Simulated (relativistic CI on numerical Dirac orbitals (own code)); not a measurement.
# Energy levels of Rf XIX

Method of calculation: Dirac-Coulomb-Breit CI, separate exchange-only KLI orbitals for each configuration, a model potential for QED, unscaled Slater integrals (own radial code, finite nucleus).

CI space (outside the closed core [Xe] 4f14 5d10): 5f6 6s2, 5f5 6s2 6p, 5f7 6s, 5f5 6s2 7s, 5f5 6s2 8s. Levels of other configurations are missing.

The lowest level is 5f6 6s2 5D_0, with 43 % of that term; Hund's rules for 5f6 6s2 give 7F with J = 0, of which the calculation keeps J, while another term leads.

```
No.  Configuration  Term   J  E (cm⁻¹)   %  Landé g  Lifetime (s)
  1        5f6 6s2    5D   0       0.0  43                       
  2        5f6 6s2    5D   1   16683.9  44    1.498      4.15e-03
  3        5f6 6s2    7F   2   28704.0  57    1.439      8.08e-03
  4    5f5(4G°) 6p    5H   3   34594.1  35    0.583              
  5        5f6 6s2    7F   3   37183.7  60    1.398      2.22e-02
  6        5f6 6s2    7F   4   43200.9  54    1.350      6.11e-02
  7        5f6 6s2    5G   6   43272.5  23    1.168              
  8        5f6 6s2    7F   0   45631.6  59               6.49e-04
  9    5f5(6H°) 6p    5G   2   46307.4  37    0.553              
 10        5f6 6s2    7F   5   46720.6  44    1.327      3.30e-01
 11    5f5(6H°) 6p    7I   4   54519.1  41    0.882      2.49e-03
 12    5f5(6H°) 6p    5G   3   55655.8  20    0.904      5.08e-03
 13        5f6 6s2    7F   6   58099.4  29    1.090      4.93e-03
 14        5f6 6s2    3F   2   59205.7  14    0.927      1.76e-03
 15    5f5(6F°) 6p    7G   2   59429.1  18    0.846              
 16        5f6 6s2    7F   1   60152.9  35    1.195      1.07e-03
 17    5f5(6F°) 6p    7G   1   61721.9  38    0.116              
 18        5f6 6s2    3G   3   63202.9  21    0.933      1.94e-03
 19    5f5(6H°) 6p    7I   5   64811.1  21    1.015              
 20        5f6 6s2    7F   4   68524.1  17    1.045      2.52e-03
 21    5f5(6H°) 6p    5G   3   68607.6  23    1.031      1.90e-03
 22        5f6 6s2    5L   7   69673.9  36    1.030      3.61e-03
 23        5f6 6s2    3I   5   69721.3  15    1.019      2.78e-03
 24        5f6 6s2    5D   2   70529.0  36    1.298      1.95e-03
 25    5f5(6H°) 6p    5I   6   72096.0  16    1.044              
 26    5f5(2L°) 6p    3M   8   74363.6  21    0.991      7.86e+00
 27    5f5(6H°) 6p    5G   4   75420.0  19    1.118      1.75e-03
 28    5f5(6H°) 6p    5I   7   76357.2  15    1.053      1.27e-01
 29        5f6 6s2    5G   2   77159.2  28    1.121      1.46e-03
 30        5f6 6s2    5D   3   77183.0  16    1.298      6.74e-03
 31        5f6 6s2    5H   5   77472.1  17    1.072      2.77e-03
 32        5f6 6s2    5H   4   77902.0  25    1.068      4.70e-03
 33        5f6 6s2    5L   8   78782.7  34    1.071      4.64e-02
 34        5f6 6s2    5L   6   79361.9  23    1.088      2.35e-03
 35    5f5(6H°) 6p    5G   2   79807.7  11    1.063      1.17e-03
 36        5f6 6s2    3M  10   80507.6  33    1.075              
 37        5f6 6s2    5H   3   80792.6  16    1.170      1.41e-03
 38    5f5(6F°) 6p    5D   1   81953.0  27    0.968      2.15e-03
 39        5f6 6s2    5D   0   83404.7  46               1.26e-03
 40        5f6 6s2    5H   4   84299.2  12    1.160      4.03e-03
 41        5f6 6s2    5L   9   84330.5  42    1.080      1.60e-01
 42        5f6 6s2    3H   4   84622.5  18    1.002      5.18e-03
 43        5f6 6s2    5H   5   84838.9  16    1.076      2.95e-03
 44        5f6 6s2    5D   3   85039.9  17    1.159      1.32e-03
 45        5f6 6s2    5L   7   86319.9  17    1.038      8.29e-03
 46        5f6 6s2    3H   6   86813.7  19    1.083      4.00e-03
 47     5f5 6s2 6p    5G   5   87550.2  13    1.096      6.76e-03
 48    5f5(6F°) 6p    5D   0   87907.4  36               5.80e-03
 49        5f6 6s2    5I   6   88903.7  21    1.042      3.05e-03
 50        5f6 6s2    5G   3   89831.9  40    0.946      7.69e-04
 51        5f6 6s2    5G   4   90193.5  22    1.064      1.56e-03
 52        5f6 6s2    5F   1   90219.6  30    0.810      5.90e-04
 53    5f5(4M°) 6p    3L   7   90457.7  16    1.049      1.34e-02
 54    5f5(6F°) 6p    7G   2   90552.1  14    1.174      1.68e-03
 55        5f6 6s2    5K   5   90854.6  14    1.067      1.68e-03
 56    5f5(6F°) 6p    7G   3   91414.3  15    0.956      7.89e-04
 57     5f5 6s2 6p    5G   5   91505.8  14    1.142      4.04e-03
 58    5f5(4I°) 6p    5H   6   91674.4  12    1.150      6.79e-03
 59    5f5(4M°) 6p    5N   8   91698.8  14    1.053      7.13e-03
 60    5f5(4F°) 6p    5G   2   92671.5  24    0.940      1.12e-03
 61        5f6 6s2    5K   8   93313.2  17    1.069      9.71e-03
 62    5f5(6F°) 6p    7D   4   93623.8  10    1.250      3.21e-03
 63        5f6 6s2    5H   7   94082.5  14    1.047      6.48e-03
 64        5f6 6s2    5G   2   94541.6  27    1.046      2.64e-03
 65        5f6 6s2    5H   6   95332.9  13    1.039      2.88e-03
 66    5f5(4I°) 6p    5K   5   95665.5  16    0.995      1.13e-03
 67    5f5(4K°) 6p    5L   6   96180.8  16    1.055      1.40e-03
 68        5f6 6s2    3F   4   96296.1  18    1.165      1.07e-03
 69    5f5(2P°) 6p    3D   1   96414.4  30    0.778      1.56e-03
 70        5f6 6s2    5K   7   97677.1  12    1.076      3.48e-03
```

Energies count from the lowest computed level; lifetimes are radiative, by E1, M1, E2, M2 decay to levels of this space only; some are left blank where a channel outside the calculation adds to the decay or the decay crosses a small, uncertain gap. Percentages are summed over parent terms; the parents shown are those of the largest component, closed shells are left out there.

The mean weight of the leading LS term, summed over parents, in these 70 levels is 25 %, and that of the leading jj configuration (from the same eigenvectors) 53 %, so jj coupling describes them better and the LS labels are nominal.

At this charge transitions that keep the count of f electrons are usually good to a few per cent. Terms inside the open d or f shell come out 10 to 20 % too wide with unscaled integrals. Levels that differ in their count of f electrons can be misplaced by several ten thousand cm⁻¹, since the correlation energy of f electrons is missing or only estimated; rates across such gaps can be off by orders of magnitude.

LS names give the leading component of a level, which can be under half, so a name can repeat, a term be missing and a line seem to break the LS rules.

Run time: the run behind this took 2.8 s of wall time on one thread (processor not recorded).
